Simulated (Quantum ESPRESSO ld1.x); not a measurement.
ld1.x (Quantum ESPRESSO 7.5) input

```
 &input
    zed=94.0,
    iswitch=1,
    rel=2,
    dft='RXC-VWN',
    config='[Ar] 3d2',
    rel_dist='energy',
    lsmall=.true.,
    prefix='ld1',
    max_out_wfc=37,
    file_charge='ld1.rho',
 /
```

Command: `OMP_NUM_THREADS=1 ld1.x < ld1.in > ld1.out`

It prints, in part:

```
     Program LD1 v.7.5 starts

     --------------------------- All-electron run ----------------------------

     dirac relativistic calculation

     atomic number is 94.00
     dft =RXC-VWN   lsd =0 sic =0 latt =0  beta=0.20 tr2=1.0E-14
     Exchange-correlation= RXC-VWN
                           (   3   2   0   0   0   0   0)
     mesh =2145 r(mesh) = 100.35413 a.u. xmin = -8.00 dx = 0.00800
     1 Ry =  13.60569312 eV, c = 137.03599908

     n l j   nl                  e(Ry)          e(Ha)          e(eV)
     Spin orbit split results
     1 0 0.5 1S 1( 2.00)     -9360.4921     -4680.2461   -127355.9832
     2 0 0.5 2S 1( 2.00)     -2123.5029     -1061.7514    -28891.7281
     2 1 0.5 2P 1( 2.00)     -2068.5490     -1034.2745    -28144.0430
     2 1 1.5 2P 1( 4.00)     -1756.2049      -878.1025    -23894.3852
     3 0 0.5 3S 1( 2.00)      -822.8973      -411.4487    -11196.0886
     3 1 0.5 3P 1( 2.00)      -801.6797      -400.8398    -10907.4073
     3 1 1.5 3P 1( 4.00)      -719.5942      -359.7971     -9790.5774
     3 2 1.5 3D 1( 2.00)      -692.1031      -346.0515     -9416.5424
     3 2 2.5 3D 1( 0.00)      -674.5853      -337.2926     -9178.2000
     Averaged results
     1 0     1S 1( 2.00)     -9360.4921     -4680.2461   -127355.9832
     2 0     2S 1( 2.00)     -2123.5029     -1061.7514    -28891.7281
     2 1     2P 1( 6.00)     -1860.3196      -930.1598    -25310.9378
     3 0     3S 1( 2.00)      -822.8973      -411.4487    -11196.0886
     3 1     3P 1( 6.00)      -746.9560      -373.4780    -10162.8541
     3 2     3D 1( 2.00)      -681.5924      -340.7962     -9273.5369

     final scf error:  4.3E-16 reached in  22 iterations

     Etot =  -46286.096807 Ry,  -23143.048403 Ha, -629754.429017 eV

     Ekin =   59808.722811 Ry,   29904.361405 Ha,  813739.128642 eV
     Encl = -110440.940748 Ry,  -55220.470374 Ha,-1502625.548030 eV
     Eh   =    4714.752341 Ry,    2357.376170 Ha,   64147.473497 eV
     Exc  =    -368.631211 Ry,    -184.315605 Ha,   -5015.483126 eV
```

Run on one thread of a shared host, so times are rough (Intel(R) Xeon(R) Processor @ 2.60GHz): 0.55 s of CPU time, 0.69 s wall, 22 iterations on 2145 mesh points.
